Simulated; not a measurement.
A series at Si: from `C[Si](C)(C)N`, ligands are replaced one by one, each step taking up NH₃ and setting free CH₄; n counts the steps. PBE0-D4/def2-TZVP geometries. Each molecule was computed in one conformer, which needn't be the lowest.

```json
{"n": "0", "molecule": "`C[Si](C)(C)N`", "HOMO energy, ωB97M-V/def2-TZVPP (eV)": "-9.32"}
{"n": "1", "molecule": "`C[Si](C)(N)N`", "HOMO energy, ωB97M-V/def2-TZVPP (eV)": "-9.23"}
{"n": "2", "molecule": "`C[Si](N)(N)N`", "HOMO energy, ωB97M-V/def2-TZVPP (eV)": "-9.10"}
{"n": "3", "molecule": "`N[Si](N)(N)N`", "HOMO energy, ωB97M-V/def2-TZVPP (eV)": "?"}
```

Question: By hand: fit a straight line y = ȳ + b (n − n̄) to the 3 given rows and predict n = 3.

Answer: n̄ = 1.000, ȳ = -9.217; Σ(n − n̄)(y − ȳ) = 0.220, Σ(n − n̄)² = 2.000, so b = 0.110 eV a step. Prediction: -9.217 + (0.110) × (2.000) = -9.00 eV.

Question: By hand: compare with the computed value, -9.11 eV, and give the steps along the whole series.

Answer: The line misses by -0.11 eV (computed minus predicted). Steps: 0.09, 0.13, -0.01 eV.

The steps change sign along the series, so a line is a poor guide. The highest orbital can change its character along such a series. The miss is 50.0 % of the series' range.

Wall times of runs on species here (13 to 16 atoms): PBE0-D4/def2-TZVPP single point (4 runs), 2.1 to 3.3 s each; PBE0-D4/def2-TZVP vibrational analysis (4 runs), 2.2 to 3.1 min each. They ran on 4 to 8 threads of various Arm Neoverse and Intel Xeon processors. The hosts were shared with other jobs. The program was a development build.
